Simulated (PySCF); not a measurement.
## A search over the determinants of SrAt⁺

Unrestricted PBE0; PySCF, scalar-relativistic core potentials, basis sets Sr def2-SVP with ECP28, At def2-SVP with ECP60. Outer shells of the fragments: Sr+ 5s1; At 5d10 6s2 6p5.

Followed along the bond (rough minima from three points):

```
2Ms+1  unpaired  ⟨S²⟩ at the start  R at minimum (Å)  Te (eV)
    1      none               0.00              2.95     0.00
    3  σ ↑, π ↑               2.00  none in the scan   ≤ 2.53
```

Solutions found at the starting distance of 3.235 Å, counted from the lowest of them; the search is not exhaustive and high or unbound solutions are not listed, so other states can lie among these:

| 2Ms+1 | unpaired | term | E (eV) | ⟨S²⟩ | ⟨Lz²⟩ | μ (D) |
| --- | --- | --- | --- | --- | --- | --- |
| 1 | none | ¹Σ⁺ | 0.00 | 0.00 | 0.00 | -16.57 |
| 3 | σ ↑, π ↑ | ³Π | 2.38 | 2.00 | 1.01 | -6.77 |
| 1 | σ ↓, π ↑ | mixed | 2.39 | 1.00 | 1.01 | -6.74 |
| 3 | σ ↑↑ | ³Σ⁺ | 3.08 | 2.00 | 0.00 | -7.30 |
| 3 | π ↑, δ ↑ | mixed | 3.83 | 2.00 | 4.99 | -7.86 |

A term symbol is given only where ⟨S²⟩ and ⟨Lz²⟩ are close to those of a pure state; real π, δ and φ orbitals otherwise mix terms. A positive dipole points towards At; it is taken about the centre of mass and depends on that origin.

Spin–orbit coupling is left out, which matters for elements this heavy, above all for dissociation energies. Counting both spins, an empty level lies below a filled one in some of these solutions, because spin and occupation are held.

The PySCF run behind this (2 atoms in its input) needed 7.3 s of wall time on one thread (processor not recorded).
